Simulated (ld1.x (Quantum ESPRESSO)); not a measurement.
Plane-wave convergence, TM potential for zirconium (Zr)

```
Element                 : zirconium (Zr)
Generator               : ld1.x (Quantum ESPRESSO) 7.5
Type                    : norm-conserving Troullier–Martins (Kleinman–Bylander form)
Functional              : LDA (PZ)
Relativity              : fully relativistic
Frozen core             : [Kr]
Valence charge          : 4
Reference configuration : 4d2 5s2 5p0
Partial waves           : 5s (bound): rc 3.40 bohr; 5p (bound, empty): rc 2.90 bohr; 4f channel at -0.15 Ry: rc 3.20 bohr; 4d (bound): rc 2.30 bohr
Local potential         : the d channel
Core correction         : none
```

Open shells are filled in proportion to 2j + 1 (rel_dist='average').

The pseudo-atom Hamiltonian at the reference potential is diagonalised in spherical Bessel functions j_l(qr) that vanish at 20 bohr, with q² up to the cutoff. All-electron valence levels (Ry): 5s -0.3377, 5p1/2 -0.1193, 5p3/2 -0.1115, 4d3/2 -0.2804, 4d5/2 -0.2709.

Question: How do the lowest levels (Ry) of each channel move with the cutoff, and are there ghosts?

Answer:

| cutoff (Ry) | s #1 | s #2 | s #3 | p1/2 #1 | p1/2 #2 | p3/2 #1 | p3/2 #2 | p3/2 #3 | f5/2 #1 | f5/2 #2 | f7/2 #1 | d3/2 #1 | d3/2 #2 | d5/2 #1 | Σ f·Δε (mRy) |
| --- | --- | --- | --- | --- | --- | --- | --- | --- | --- | --- | --- | --- | --- | --- | --- |
| 8 | -2.7296 | -0.3367 | 0.0033 | -0.1205 | 0.0451 | -0.1145 | 0.0465 | 0.1707 | 0.1033 | 0.2151 | 0.1033 | -0.0940 | 0.0615 | -0.0940 | 363.4 |
| 12 | -3.4218 | -0.3376 | 0.0033 | -0.2660 | -0.1183 | -0.3348 | -0.1103 | 0.0467 | 0.1033 | 0.2151 | 0.1033 | -0.1813 | 0.0552 | -0.1813 | 186.8 |
| 18 | -3.6326 | -0.3377 | 0.0032 | -0.5914 | -0.1191 | -0.6538 | -0.1114 | 0.0467 | 0.1033 | 0.2150 | 0.1033 | -0.2521 | 0.0520 | -0.2521 | 45.2 |
| 25 | -3.6553 | -0.3377 | 0.0032 | -0.6384 | -0.1192 | -0.6985 | -0.1114 | 0.0466 | 0.1033 | 0.2150 | 0.1033 | -0.2708 | 0.0513 | -0.2708 | 7.8 |
| 35 | -3.6571 | -0.3377 | 0.0032 | -0.6460 | -0.1192 | -0.7060 | -0.1115 | 0.0466 | 0.1033 | 0.2150 | 0.1033 | -0.2746 | 0.0512 | -0.2746 | 0.1 |
| 45 | -3.6578 | -0.3377 | 0.0032 | -0.6463 | -0.1192 | -0.7063 | -0.1115 | 0.0466 | 0.1033 | 0.2150 | 0.1033 | -0.2746 | 0.0512 | -0.2746 | 0.1 |
| 400 | -3.6581 | -0.3377 | 0.0032 | -0.6468 | -0.1192 | -0.7068 | -0.1115 | 0.0466 | 0.1033 | 0.2150 | 0.1033 | -0.2747 | 0.0512 | -0.2747 | 0.0 |

Result: ghost states, extra bound levels that the all-electron valence spectrum of the same l lacks: s at -49.8 eV, p3/2 at -9.6 eV, p1/2 at -8.8 eV (a true bound ghost makes a file unfit for plane-wave use); 10 mRy is reached at 25 Ry and 1 mRy at 35 Ry.

Its largest configuration-test error is +317 meV.

Run time: the calculation behind this took 4.5 s (wall time) on one thread (processor not recorded).
